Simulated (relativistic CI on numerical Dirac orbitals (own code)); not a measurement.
# Charge states of astatine

Calculated at this level of theory: Dirac-Coulomb-Breit CI, orbitals from a KLI potential per configuration, a model potential for QED, valence Slater integrals scaled by 0.9 (own radial code, finite nucleus).

Each species is treated in one configuration, given outside its closed core. Radial values are for the open shell of highest l, unscaled and averaged over j; ζ includes the Breit term. Labels give the leading LS character, summed over repeated terms.

| Ion | Configuration | Its lowest level | LS weight (%) | F² (cm⁻¹) | F⁴ (cm⁻¹) | Next level | E (cm⁻¹) | g_J | g√(J(J+1)) |
| --- | --- | --- | --- | --- | --- | --- | --- | --- | --- |
| At⁴⁸⁺ | 4d | ²D3/2 | 100 |  |  | ²D5/2 | 324840 | 0.793 | 1.54 |
| At⁴⁹⁺ | 3d¹⁰4s²4p⁶ | ¹S0 | 100 |  |  |  |  |  | 0.00 |
| At⁵⁰⁺ | 3d¹⁰4s²4p⁵ | ²P°3/2 | 100 |  |  | ²P°1/2 | 1.5943e+06 | 1.327 | 2.57 |
| At⁵¹⁺ | 3d¹⁰4s²4p⁴ | ³P2 | 68 | 300700 |  | ¹S0 | 84842 | 1.335 | 3.27 |
| At⁵²⁺ | 3d¹⁰4s²4p³ | J = 3/2 (mixed) | 48 | 302000 |  | ⁴S°3/2 | 1.567e+06 | 1.345 | 2.60 |
| At⁵³⁺ | 3d¹⁰4s²4p² | ³P0 | 69 | 303200 |  | ³P1 | 1.5949e+06 |  | 0.00 |
| At⁵⁴⁺ | 3d¹⁰4s²4p | ²P°1/2 | 100 |  |  | ²P°3/2 | 1.6676e+06 | 0.656 | 0.57 |
| At⁵⁵⁺ | 3d¹⁰4s² | ¹S0 | 100 |  |  |  |  |  | 0.00 |
| At⁵⁶⁺ | 3d¹⁰4s | ²S1/2 | 100 |  |  |  |  | 1.992 | 1.72 |
| At⁵⁷⁺ | 3d¹⁰ | ¹S0 | 100 |  |  |  |  |  | 0.00 |
| At⁵⁸⁺ | 3d⁹ | ²D5/2 | 100 |  |  | ²D3/2 | 1.0499e+06 | 1.185 | 3.51 |
| At⁵⁹⁺ | 3d⁸ | ³F4 | 84 | 700000 | 451800 | J = 2 (mixed) | 85280 | 1.196 | 5.35 |
| At⁶⁰⁺ | 3d⁷ | ⁴F9/2 | 54 | 705200 | 455400 | J = 3/2 (mixed) | 123860 | 1.202 | 5.98 |
| At⁶¹⁺ | 3d⁶ | J = 4 (mixed) | 42 | 710400 | 458900 | J = 2 (mixed) | 79466 | 1.211 | 5.42 |
| At⁶²⁺ | 3d⁵ | J = 5/2 (mixed) | 28 | 715700 | 462500 | J = 5/2 (mixed) | 990790 | 1.228 | 3.63 |
| At⁶³⁺ | 3d⁴ | ³P0 | 61 | 720900 | 466000 | ⁵D1 | 1.0484e+06 |  | 0.00 |
| At⁶⁴⁺ | 3d³ | J = 3/2 (mixed) | 42 | 726100 | 469600 | ⁴F5/2 | 1.0679e+06 | 0.744 | 1.44 |
| At⁶⁵⁺ | 3d² | ³F2 | 71 | 731200 | 473100 | ³P0 | 219780 | 0.765 | 1.87 |
| At⁶⁶⁺ | 3d | ²D3/2 | 100 |  |  | ²D5/2 | 1.1922e+06 | 0.782 | 1.51 |
| At⁶⁷⁺ | 3s²3p⁶ | ¹S0 | 100 |  |  |  |  |  | 0.00 |
| At⁶⁸⁺ | 3s²3p⁵ | ²P°3/2 | 100 |  |  | ²P°1/2 | 5.5403e+06 | 1.315 | 2.55 |
| At⁶⁹⁺ | 3s²3p⁴ | ³P2 | 68 | 630500 |  | ¹S0 | 185010 | 1.320 | 3.23 |
| At⁷⁰⁺ | 3s²3p³ | J = 3/2 (mixed) | 49 | 633000 |  | ⁴S°3/2 | 5.5106e+06 | 1.326 | 2.57 |
| At⁷¹⁺ | 3s²3p² | ³P0 | 68 | 635500 |  | ³P1 | 5.5828e+06 |  | 0.00 |

Run times: 24 timed runs behind this needed 0.06 to 0.15 s of wall time each (median 0.08 s), on one thread (processor not recorded).
